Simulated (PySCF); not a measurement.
## SiGeBH5O4

The system: SiGeBH5O4, a silylene (divalent Si1, bonded to 2 O); neutral, singlet. The structure, one conformer, was relaxed in the gas phase by PBE0-D3(BJ)/def2-SVP. No frequency run checks that it is a minimum.

SMILES: OB(O)O[Si][O][GeH3]

```xyz
12

Si    1.329   -1.647    0.905
O    -0.238   -1.281    1.290
Ge   -1.757   -0.398    0.927
O     1.721   -0.507   -0.268
B     1.201    0.594   -0.917
O     0.691    1.663   -0.240
O     1.172    0.650   -2.273
H    -2.888   -1.272    1.485
H    -1.688    0.955    1.653
H    -1.867   -0.227   -0.595
H     0.806    1.583    0.710
H     1.558   -0.141   -2.659
```
(Å; atoms numbered from 1)

Shieldings: GIAO PBE0/pcSseg-1. Shifts are against computed references at the same level: H TMS (σ 31.27 ppm), Si TMS (σ 352.0 ppm). Core levels by delta-SCF with SCAN, pcX-2 on the ionised atom and pcseg-1 elsewhere, spin-free X2C (2p3/2 is the spin-free 2p value less a third of a first-order spin-orbit splitting); from the vacuum level, for chosen atoms.

(1) Give the shieldings and core levels atom by atom.

(2) Which of O2, O4, O6 holds its core electrons tightest, and by how much against the loosest?

(3) By CAM-B3LYP/def2-SVPD (TDDFT singlets, Tamm-Dancoff triplets, ionisation by delta-SCF), where does absorption start, and what does vertical ionisation take?

## Answers

(1) 
```tsv
atoms	bonded to	σ (ppm)	δ (ppm)	core level (eV)
Si1	2 O	314.1	37.9	2p3/2 107.85
O2	1 Ge + 1 Si	179.3	-	1s 537.56
Ge3	1 O + 3 H	1432.2	-	-
O4	1 B + 1 Si	92.3	-	1s 538.12
B5	3 O	83.7	-	1s 198.37
O6	1 B + 1 H	228.4	-	1s 539.15
O7	1 B + 1 H	238.3	-	-
H8 H9 H10	1 Ge	25.99	5.28	-
H11	1 O	28.70	2.57	-
H12	1 O	28.26	3.00	-
```

Values are those of this one static structure, with the three H of a rotating XH3 group averaged; atoms that internal rotation interchanges would show their mean in an NMR spectrum.

(2) O6 (bonded to 1 B + 1 H), by 1.58 eV over O2 (bonded to 1 Ge + 1 Si).

(3) The lowest singlet lies at 5.25 eV (f 0.116), the strongest of the first 6 at 7.15 eV (f 0.198), the lowest triplet at 3.09 eV; vertical ionisation takes 9.65 eV.

Shieldings and excitations lack spin-orbit coupling, which matters at and next to atoms heavier than Zn.

Timing: 3 timed runs behind this (inputs of 12 atoms) took 25 s to 2.2 min of wall time each, on one thread of Arm Neoverse V1. For example: PBE0/pcSseg-1 NMR shielding, 25 s; TDDFT CAM-B3LYP/def2-SVPD, 2.2 min. The times give a sense of scale, and aren't a controlled comparison. The hosts were shared with other jobs, which can slow a run.
